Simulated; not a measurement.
Rg I, configuration [Rn] 5f14 6d10 7d1 (a chosen configuration; the ground configuration is not known). Calculated with a radial shooting solver on a logarithmic mesh with Libxc functionals: scalar-relativistic Kohn-Sham, PBE, spin-polarised, spherical densities, finite nucleus; open shells are filled with parallel spins first (spin-orbit coupling, left out, can overturn this in heavy ions); Fermi nuclear charge, rms radius 6.05 fm (estimated from 0.836 A^(1/3) + 0.57 fm).

Normalised radial functions P(r) = r R(r), r in bohr:

r,5f up,6d up,7d up
0.001873,0.0000,0.0001,0.0000
0.002663,0.0000,0.0003,0.0000
0.003787,0.0000,0.0008,0.0001
0.005428,0.0001,0.0020,0.0002
0.007718,0.0002,0.0047,0.0004
0.01106,0.0008,0.0112,0.0011
0.01573,0.0027,0.0251,0.0024
0.02255,0.0090,0.0537,0.0051
0.03206,0.0275,0.1017,0.0096
0.04558,0.0771,0.1645,0.0155
0.06534,0.1950,0.2046,0.0193
0.0929,0.4053,0.1407,0.0133
0.1332,0.6629,-0.0735,-0.0070
0.1893,0.7227,-0.2685,-0.0254
0.2692,0.2866,-0.1399,-0.0131
0.3859,-0.6034,0.2786,0.0265
0.5487,-1.2524,0.3659,0.0340
0.7865,-1.1637,-0.1557,-0.0162
1.118,-0.6457,-0.7124,-0.0665
1.59,-0.2235,-0.8240,-0.0648
2.279,-0.0443,-0.5729,-0.0094
3.241,-0.0047,-0.2719,0.0754
4.645,-0.0002,-0.0816,0.1754
6.605,0.0000,-0.0143,0.2899
9.467,0.0000,-0.0012,0.3533
13.46,0.0000,0.0000,0.2377
19.14,0.0000,0.0000,0.0870
27.43,0.0000,0.0000,0.0137

5f up: eigenvalue -68.893 eV, 1 radial node at r = 0.306 bohr, <r> = 0.730 bohr, 90 % of the charge inside 1.10 bohr. 6d up: eigenvalue -11.963 eV, 3 radial nodes at r = 0.120, 0.306, 0.723 bohr, <r> = 1.80 bohr, 90 % of the charge inside 2.74 bohr. 7d up: eigenvalue -0.804 eV, 4 radial nodes at r = 0.120, 0.305, 0.717, 2.38 bohr, <r> = 10.2 bohr, 90 % of the charge inside 14.8 bohr.

Run time: the run behind this took 0.5 s (wall time) on one thread (processor not recorded).
